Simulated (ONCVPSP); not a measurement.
**Before and after: ONCV potential for Pu**

plutonium, optimised norm-conserving Vanderbilt (ONCV), made with ONCVPSP 4.0.1 (PBE, scalar-relativistic). Core [Xe] 4f14 5d10, reference 5f6 6s2 6p6 7s2. Waves: 6s+7s: rc 1.95 bohr, ncon 3, nbas 8, qcut 5.2 1/bohr, 2 projectors; 6p: rc 2.35 bohr, ncon 4, nbas 7, qcut 5.2 1/bohr, 1 projector; d scattering state at 0.15 Ha: rc 2.55 bohr, ncon 4, nbas 8, qcut 3.5 1/bohr, 2 projectors, debl 0.5 Ha; 5f: rc 1.65 bohr, ncon 4, nbas 9, qcut 10.6 1/bohr, 1 projector. Local part: polynomial inside 1.15 bohr (lpopt 5, dvloc0 1 Ha). Core correction: polynomial model core, fcfact 0.2.

In the d channel the program set the typed energies aside and used 0.050, 0.550 Ha.

Change: local potential polynomial inside 1.15 bohr (lpopt 5, dvloc0 -2 Ha).

Cutoffs: the cutoffs (Ha) at which the residual kinetic energy of the hardest occupied pseudo-wave falls to 1 and 0.1 mHa per electron; they do not see the model core or the augmentation charge, which bear on the density cutoff. Errors are all-electron minus pseudo energies relative to the spin-unpolarised reference configuration.

Task: What does the change do?

Result: The potential gets neither clearly harder nor softer (43 Ha and 48 Ha → 43 Ha and 48 Ha); both files keep a bound ghost (p, s); the lowest positive-energy flag moves from d at 60.8 eV to d at 32.1 eV; of the 3 tests that both files solve, the error grows in 0 and shrinks in 1 by more than 15 % and 0.3 meV (median size 11.9 → 11.9 meV).

```csv
quantity,base,changed
"cutoff, loose",43 Ha,43 Ha
"cutoff, tight",48 Ha,48 Ha
bound ghosts,"s, p","s, p"
GHOST(+) flags under 300 eV,d at 60.8 eV,d at 32.1 eV
tests with a reliable result,3 of 4,3 of 4
"error for 5f6 6s2 6p6 7s1, meV [ΔE 6.33 eV]",-4.2,-4.1
"error for 5f6 6s2 6p6 7s0, meV [ΔE 18.05 eV]",-12,-12
"error for 5f7 6s2 6p6 7s0, meV [ΔE 8.41 eV]",-41,-34
s: phases at 1.98 bohr within 0.05 rad from the reference energy up to (Ha; the scan ends near 5),to the end of the scan,to the end of the scan
p: phases at 2.38 bohr within 0.05 rad from the reference energy up to (Ha; the scan ends near 5),1.0,0.8
d: phases at 2.59 bohr within 0.05 rad from the reference energy up to (Ha; the scan ends near 5),2.0,1.2
f: phases at 1.67 bohr within 0.05 rad from the reference energy up to (Ha; the scan ends near 5),2.4,2.5
"rms error of d²Exc/dni dnj with the model core, mHa",1.19,1.19
```

 A true bound ghost makes a file unfit for plane-wave use even where its test errors are small: the radial tests pick states by their node count and pass the ghost by.

The phases are scanned on a grid, which can step over a narrow ghost, so a range of agreement may be shorter than given.

Time and hardware: of two timed runs behind this, the shorter took 4.8 s of wall time and the longer 4.9 s, on one thread (processor not recorded).
